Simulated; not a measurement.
Ideal-gas functions of CH4AlNO (`N=C[O][AlH2]`) at 800 K and 1 bar, from a frequency run at PBE0-D4/def2-TZVP.

Molar mass 73.03 g/mol, point group C1 (symmetry number 1), electronic degeneracy 1, moments of inertia 23.902, 149.272, 169.601 u Å². Harmonic wavenumbers (cm⁻¹, unscaled): 49, 122, 162, 524, 609, 624, 694, 777, 885, 1075, 1152, 1276, 1409, 1725, 1958, 1985, 3133, 3476.

Use S(trans) = R[1.5 ln M + 2.5 ln T − 1.1517]; rotational temperatures θ = 24.2544 K / I; S(rot) = R[ln(√π/σ · √(T³/θAθBθC)) + 1.5]; for each mode x = 1.438777 ν̃/T, S = R[x/(eˣ − 1) − ln(1 − e⁻ˣ)] and H = RT x/(eˣ − 1); 1 cm⁻¹ = 0.0119627 kJ/mol; R = 8.31446 J/(mol·K).

Problem. By hand: the entropy, in J/(mol·K).

Solution. Translation 182.9. Rotation: θ = 1.0147, 0.1625, 0.143 K, giving 116.2. Vibration, mode by mode: 28.51, 20.94, 18.60, 9.11, 7.96, 7.78, 6.99, 6.18, 5.28, 4.02, 3.60, 3.02, 2.50, 1.60, 1.14, 1.10, 0.20, 0.12, in all 128.6. Electronic 0.0. Sum 427.7 J/(mol·K).

Problem. By hand: H − E and G − E in kJ/mol, counted from the electronic energy.

Solution. Zero-point energy ½ × 21635 × 0.0119627 = 129.4; thermal vibration 48.3; translation, rotation and pV give 4 RT = 26.6. H − E = 204.3 kJ/mol, and G − E = 204.3 − 800 × 427.7/1000 = -137.9 kJ/mol.

Vibration gives 30 % of the entropy, 49.5 J/(mol·K) of it from the modes under 150 cm⁻¹: soft modes count most, and the harmonic formula is weakest for them. The sum counts one conformer and one mirror image; others add a mixing term.

Wall-clock times of runs on this molecule (8 atoms): PBE0-D4/def2-TZVP vibrational analysis, 99 s; PBE0-D4/def2-TZVP relaxation, 1.9 min. They ran on 2 threads of Arm Neoverse V1. The hosts were shared, so the times are rough. The program was a development build.
